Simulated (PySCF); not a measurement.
Input for PySCF:
```python
from pyscf import gto, scf, dft

mol = gto.Mole()
mol.atom = '''
    C     0.003869    0.000665    0.101501
    H     0.000461    0.979088   -0.311393
    H    -0.023676   -0.983080   -0.297611
'''
mol.basis = 'def2-sv(p)'
mol.charge = 0
mol.spin = 2
mol.verbose = 4
mol.build()

mf = dft.UKS(mol)
mf.xc = 'lda,vwn'
mf.kernel()
```

### Question
What HOMO energy does SVWN5/def2-SV(P) (PySCF) give?

### Answer
-5.53 eV

### Question
What number of basis functions does SVWN5/def2-SV(P) give?

### Answer
18

These values belong to the state on which the SCF converged, which isn't shown to be the lowest.
